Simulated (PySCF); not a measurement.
CH₆O₂Si₃. Atoms are numbered in the order given.

```xyz
12

O      0.3382     2.4669     0.0685
C      0.5706     1.2992     0.0168
O      1.6519     0.7141     0.6515
Si     1.6316    -0.9743     0.2476
Si    -0.3141    -0.2586    -0.8270
Si    -2.3833    -0.7270     0.1737
H      1.5437    -1.7939     1.4837
H      2.8426    -1.3401    -0.5315
H     -0.3662    -0.1817    -2.3146
H     -3.3819     0.3153    -0.1972
H     -2.1890    -0.7389     1.6515
H     -2.8708    -2.0645    -0.2729
```
Charge 0, spin multiplicity 1.

Geometry optimised at B3LYP-D3(BJ)/def2-SVP. The structure was generated by enumeration; whether it is a known compound was not checked.

The numbers are results of r2SCAN/def2-TZVP (PySCF), not measurements.

Atomic charges (e):

```
atom  Löwdin    IAO  meta-Löwdin  Mulliken
----  ------  -----  -----------  --------
O1      0.14  -0.39        -0.38         …
C2     -0.55   0.32         0.34      0.26
O3      0.12  -0.59        -0.55     -0.32
Si4     0.18   0.70         0.60      0.32
Si5     0.14   0.19         0.14         …
Si6     0.14   0.33         0.24      0.09
H7     -0.04  -0.11        -0.08     -0.02
H8     -0.04  -0.11        -0.08     -0.02
H9     -0.01  -0.07        -0.04         …
H10    -0.03  -0.09        -0.06         …
H11    -0.03  -0.09        -0.06         …
H12    -0.03  -0.09        -0.07         …
```

Q: Complete the blanks. (Estimate from the structure and the level; the computed values follow.)

A: 
- O1, Mulliken: -0.27
- Si5, Mulliken: 0.00
- H9, Mulliken: 0.00
- H10, Mulliken: -0.01
- H11, Mulliken: -0.01
- H12, Mulliken: -0.02

Q: Give the Mayer and Wiberg (Löwdin basis) orders of the bonds. (An estimate is asked for; the answer gives what the named calculation found.)

A: 
| bond | Mayer | Wiberg |
|---|---|---|
| O1–C2 | 2.04 | 2.79 |
| C2–O3 | 1.06 | 1.64 |
| O3–Si4 | 0.98 | 1.30 |
| C2–Si5 | 0.84 | 0.97 |
| Si4–Si5 | 0.96 | 1.06 |
| Si5–Si6 | 0.94 | 1.14 |
| Si4–H7 | 0.92 | 0.95 |
| Si4–H8 | 0.92 | 0.95 |
| Si5–H9 | 0.92 | 0.90 |
| Si6–H10 | 0.93 | 0.95 |
| Si6–H11 | 0.94 | 0.95 |
| Si6–H12 | 0.93 | 0.95 |
